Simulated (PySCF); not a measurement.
Vertical excitations of a molecule C2H4N2OSi from TDDFT-PBE/def2-SVPD (PySCF), as energy in eV (oscillator strength): 4.49 (0.000), 5.40 (0.134), 5.83 (0.003), 5.84 (0.000), 5.90 (0.136), 6.27 (0.001), 6.50 (0.027), 6.72 (0.013), 6.78 (0.001), 6.93 (0.000). Lowest triplet (TDA): 3.89 eV. Geometry optimised at B3LYP-D3(BJ)/def2-SVP. Other conformers were not sampled.

**Question.** Identify the compound among the candidates.
A) N#C/N=C/O[SiH3]
B) O[SiH]1N=CC=N1
C) O[Si@H]1C=NC=N1
D) N#C/C=N/[SiH2]O

**Answer.** A, N#C/N=C/O[SiH3]
